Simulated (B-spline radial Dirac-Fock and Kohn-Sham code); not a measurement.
Compton profile of Cm¹¹⁺

System: Cm¹¹⁺, configuration 1s2 2s2 2p6 3s2 3p6 3d10 4s2 4p6 4d10 4f14 5s2 5p6 5d10 5f3 6s2 6p2.

The run's input, task.json:

```json
{"items": [{
  "Z": 96,
  "q": 11,
  "cfg": [[1, 0, 2], [2, 0, 2], [2, 1, 6], [3, 0, 2], [3, 1, 6], [3, 2, 10], [4, 0, 2], [4, 1, 6], [4, 2, 10], [4, 3, 14], [5, 0, 2], [5, 1, 6], [5, 2, 10], [5, 3, 3], [6, 0, 2], [6, 1, 2]],
  "A": 247,
  "rrms": 5.8153,
  "do": ["scatter"],
  "s": [0.0, 0.05, 0.1, 0.15, 0.2, 0.25, 0.3, 0.35, 0.4, 0.45, 0.5, 0.6, 0.7, 0.8, 0.9, 1.0, 1.1, 1.2, 1.4, 1.6, 1.8, 2.0, 2.5, 3.0, 3.5, 4.0, 5.0, 6.0],
  "pz": [0, 0.1, 0.2, 0.3, 0.4, 0.5, 0.6, 0.8, 1.0, 1.2, 1.4, 1.6, 1.8, 2.0, 2.5, 3.0, 4.0, 5.0, 7.0, 10.0, 15.0, 20.0, 30.0, 40.0, 60.0, 100.0],
  "hv_scatter": [1000, 2000, 5000, 10000, 30000, 100000, 500000, 1000000]
}]}
```

Command: `python xray_run.py task.json out`

Method: the impulse approximation on relativistic Hartree-Fock (Dirac-Fock) wave functions, averaged over the configuration. Computed with a radial finite-basis atomic code. pz is in atomic units of momentum; subshell profiles are per electron, for a selection of subshells; open shells are spread over both j values by their weights.

```csv
pz,J total,J 3p3/2,J 4d5/2,J 4f7/2,J 6p3/2
0,6.937,0.0359,0.0566,0.0441,0.304
0.2,6.900,0.0359,0.0566,0.0441,0.304
0.3,6.854,0.0359,0.0566,0.0441,0.303
0.4,6.792,0.0359,0.0566,0.0441,0.301
0.5,6.714,0.0359,0.0566,0.0441,0.297
0.6,6.622,0.0359,0.0566,0.0441,0.291
0.8,6.407,0.0359,0.0566,0.0441,0.268
1,6.166,0.0359,0.0566,0.0441,0.232
1.2,5.918,0.0359,0.0566,0.0441,0.188
1.4,5.680,0.0359,0.0566,0.0441,0.143
1.6,5.458,0.0359,0.0565,0.0441,0.102
1.8,5.251,0.0359,0.0565,0.0441,0.0696
2,5.055,0.0359,0.0565,0.0441,0.0481
2.5,4.564,0.0358,0.0563,0.0441,0.0291
3,4.037,0.0357,0.0559,0.0440,0.0281
4,3.066,0.0353,0.0539,0.0436,0.0167
5,2.450,0.0345,0.0496,0.0425,0.00569
7,1.820,0.0315,0.0350,0.0372,0.00313
10,1.153,0.0238,0.0134,0.0241,0.00107
15,0.5742,0.0103,0.00264,0.00808,0.000334
20,0.3307,0.00343,0.00231,0.00232,0.000184
30,0.1350,0.00156,0.00106,0.000202,2.50e-05
40,0.06555,0.00131,0.000300,2.28e-05,2.19e-05
60,0.02172,0.000413,2.46e-05,< 1e-6,7.84e-06
100,0.005284,3.35e-05,< 1e-6,< 1e-6,< 1e-6
```

J(0) = 6.937. The 6s1/2 subshell gives the largest part, 12 %.

Mean momentum ⟨p⟩ by subshell (a.u.): 1s1/2 121, 2s1/2 43.0, 2p1/2 55.5, 2p3/2 43.5, 3s1/2 21.1, 3p1/2 25.1, 3p3/2 21.5, 3d3/2 25.8, 3d5/2 24.8, 4s1/2 11.4, 4p1/2 12.8, 4p3/2 11.3, 4d3/2 12.7, 4d5/2 12.3, 4f5/2 13.5, 4f7/2 13.3, 5s1/2 5.82, 5p1/2 6.27, 5p3/2 5.60, 5d3/2 5.83, 5d5/2 5.63, 5f5/2 5.18, 5f7/2 5.10, 6s1/2 3.01, 6p1/2 3.15, 6p3/2 2.87.
